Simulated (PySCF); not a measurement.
Trends in electronic spectra. Level of theory: TDDFT CAM-B3LYP/def2-SVPD, vertical, gas phase, core orbitals frozen in the response, def2 core potentials past Kr in PySCF 2.14.0, density-fitted response routines. Geometries: PBE0-D3(BJ)/def2-SVP; one conformer of each isolated species. Triplets are in the Tamm–Dancoff approximation. 'Strongest' means the level of largest summed f among the lowest 10 singlets; it needn't be the same kind of state in each. Atoms past krypton carry core potentials; spin–orbit coupling is left out.

**Question.** Rank by computed lowest singlet excitation energy, lowest first.
A. `C=CC1CCC1`
B. `O(C)[C@@H]([SiH3])[SiH2]P`
C. `C=C1CC(C)C1`
D. `C1C[C@H]2CC[C@@H]12`
E. `C#CC(C)(C)C`
F. `CCO[SiH2]P[SiH3]`
G. `[NH2][Sn][NH2]`
H. `[Si@@H](C=C)(P)O`

**Answer.** G (4.84 eV), H (5.93 eV), F (6.18 eV), B (6.40 eV), E (6.58 eV), C (6.84 eV), A (7.20 eV), D (7.56 eV).

```
                 SMILES  S1 (eV)  strongest (eV)  first f ≥ 0.01 (nm)  α (au)  HOMO (eV)         S1 mainly
         [NH2][Sn][NH2]     4.84            6.52                  256    61.1      -8.07       H-1→L (76%)
         C=C[Si@@H](O)P     5.93            7.04                  209    83.2      -8.62         H→L (82%)
       CCO[SiH2]P[SiH3]     6.18            7.54                  201   111.9      -8.64         H→L (64%)
CO[C@@H]([SiH3])[SiH2]P     6.40            6.93                  194   114.0      -8.52       H→L+1 (55%)
            C#CC(C)(C)C     6.58            7.51                  165    71.9      -9.04  H-1/H→L+5 (≥22%)
            C=C1CC(C)C1     6.84            6.84                  181    72.2      -8.32         H→L (72%)
              C=CC1CCC1     7.20            7.20                  172    72.2      -8.59         H→L (95%)
    C1C[C@H]2CC[C@@H]12     7.56            8.28                  164    65.7      -9.06         H→L (91%)
```

H and L stand for HOMO and LUMO. A slash joins orbitals within 0.01 eV of each other, whose weights are summed (≥ marks a lower bound).

Timing: 8 timed runs behind this (TDDFT CAM-B3LYP/def2-SVPD; inputs of 7 to 17 atoms) took 28 s to 4.8 min of wall time each (median 79 s), on one thread of Intel Xeon Platinum 8259CL (where recorded). Some hosts were shared, so the times are rough.
